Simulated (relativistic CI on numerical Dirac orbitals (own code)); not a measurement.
Radial Dirac CI calculation of Ti III.

Command:

```sh
python run_levels.py task.json out
```

Input:

```
atom Ti  Z=22  charge=2  electrons=20
nucleus A=48  rms_radius_fm=3.5921
hamiltonian dirac-coulomb  breit=off  qed=on  c_scale=1
orbitals kli  potential=per-configuration
slater_scale 1
correlation none
mixing on
grid step=0.008 r_max=49.7
scf mixing=0.4 start=green max_iterations=150 tolerance=1e-05 node_fill=0.05
configurations
  [Ar] 3d2
  [Ar] 3d 4s
  [Ar] 3d 4p
end
```

Output:

```
SCF 1: [Ar] 3d2
 iter      energy (Ha)   residual   last orbital (Ha)
    1      -848.136469   1.35e+00     -1.82373
    2      -851.578293   5.10e-01     -1.17668
    3      -852.109653   6.17e-02     -0.94112
    4      -852.126132   3.85e-02     -1.00285
    5      -852.129825   6.61e-03     -0.98004
    6      -852.129861   1.17e-04     -0.97162
    7      -852.129868   3.42e-05     -0.97173
    8      -852.129872   4.89e-06     -0.97170
SCF 2: [Ar] 3d 4s
 iter      energy (Ha)   residual   last orbital (Ha)
    1      -848.822345   1.26e+00     -1.02400
    2      -851.469666   5.05e-01     -0.88585
    3      -851.980767   5.99e-02     -0.81308
    4      -851.996075   2.43e-02     -0.81341
    5      -851.997005   8.35e-03     -0.80939
    6      -851.996999   9.58e-05     -0.80549
    7      -851.997005   9.90e-05     -0.80540
    8      -851.997005   1.68e-05     -0.80535
    9      -851.997005   6.90e-07     -0.80534
SCF 3: [Ar] 3d 4p
 iter      energy (Ha)   residual   last orbital (Ha)
    1      -848.665897   1.26e+00     -0.80616
    2      -851.298732   5.02e-01     -0.69391
    3      -851.806808   6.28e-02     -0.63730
    4      -851.822736   2.07e-02     -0.63509
    5      -851.823369   6.95e-03     -0.63235
    6      -851.823393   2.60e-04     -0.62957
    7      -851.823409   2.42e-04     -0.62961
    8      -851.823405   2.00e-05     -0.62955
    9      -851.823404   2.07e-07     -0.62954
orbital energies (Ha): 2s -20.6446  2p1/2 -17.3816  2p3/2 -17.1694  3s -3.1395  3p1/2 -2.2813  3p3/2 -2.2577  3d3/2 -0.9736  3d5/2 -0.9717
configuration averages (Ha): Dirac-Coulomb, Breit, QED
  3d2                           -852.129872    0.000000    0.175507
  3d 4s                         -851.997005    0.000000    0.175695
  3d 4p                         -851.823404    0.000000    0.175565
levels: no., configuration, term, J, E (cm-1), weight
   1 3d2                    3F   2                0.0  1.00
   2 3d2                    3F   3              194.4  1.00
   3 3d2                    3F   4              448.7  1.00
   4 3d2                    1D   2            11044.8  0.99
   5 3d2                    3P   0            13425.8  1.00
   6 3d2                    3P   1            13487.4  1.00
   7 3d2                    3P   2            13617.9  1.00
   8 3d2                    1G   4            17433.4  1.00
   9 3d 4s                  3D   1            36263.0  1.00
  10 3d 4s                  3D   2            36409.3  1.00
  11 3d 4s                  3D   3            36646.7  1.00
  12 3d 4s                  1D   2            41561.3  0.99
  13 3d2                    1S   0            42653.7  1.00
  14 3d 4p                  1D*  2            71694.9  0.98
lowest total energy -851.993149 Ha
end: converged
```

Against the reference input this run has: SCF tolerance 1e-05, Breit term off, grid step 0.008. The reference run ends at -851.728396 Ha with Breit and QED terms.

With so few configurations and no correlation, terms lie too far apart (by 10 to 50 % or more near neutrality), their order can be wrong, and levels of other configurations are missing. Terms and fine structure of an open d or f shell near neutrality can be off by tens of per cent either way.
